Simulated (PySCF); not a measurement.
## Computed NMR parameters against published values

Numbering as in the mapped SMILES `[CH3:1][C:2](=[O:3])[c:4]1[cH:5][cH:6][o:7][cH:8]1` (H(Xn): hydrogen on atom n).

Published estimates (parent shift plus substituent increments) and measurements: δ ¹H H(C8) 7.84; H(C6) 7.26; H(C5) 6.66 ppm (estimated from measurements, as parent shift plus tabulated substituent increment; solution, not stated per compound (mostly CDCl3 or CCl4); Pretsch, Buehlmann, Badertscher, Structure Determination of Organic Compounds, 4th ed. (2009)).

[PySCF 2.14: geometry: PBE0-D3(BJ)/def2-TZVP; shielding tensors at B97-2/pcSseg-2 (GIAO); averaged over atoms made equivalent by symmetry, fast rotation or ring inversion; no solvent model; relativity neglected; one conformer]

(1) Set the calculated values beside the experiment.

(2) How far are the unscaled ¹H shifts from the references?

Results:

(1) 
Reference values: estimated from measurements, as parent shift plus tabulated substituent increment (solution, not stated per compound (mostly CDCl3 or CCl4); Pretsch, Buehlmann, Badertscher, Structure Determination of Organic Compounds, 4th ed. (2009)).
```csv
atoms,quantity,reference,computed,"computed, scaled"
H(C8),δ ¹H,7.84,8.26,7.89
H(C6),δ ¹H,7.26,7.51,7.18
H(C5),δ ¹H,6.66,6.87,6.58
```

Computed shifts are σ(ref) − σ with the named reference compound (TMS for H and C) calculated as an isolated molecule at the same level. The measured values may be among those fitted. Expected solution values come from regression of measured δ (H and C: mostly CDCl3, vs TMS) on computed σ: ¹H: δ = 29.81 − 0.938σ (rms 0.14 ppm, 293 shifts, 0.16 ppm with the 4 outliers that the fit left out). Occasional misses reach two or three times the rms, and more in compound classes unlike the fitted ones.

(2) Mean signed difference +0.29 ppm, mean absolute 0.29 ppm over 3 comparisons; the largest is +0.42 ppm at H(C8) (hydrogen on an aromatic CH next to the ring oxygen).

The B97-2/pcSseg-2 NMR shielding run behind this (14 atoms in its input) took 83 s (wall time) on one thread of Arm Neoverse V1, with a peak memory of 1.6 GiB. The host was shared with other jobs.
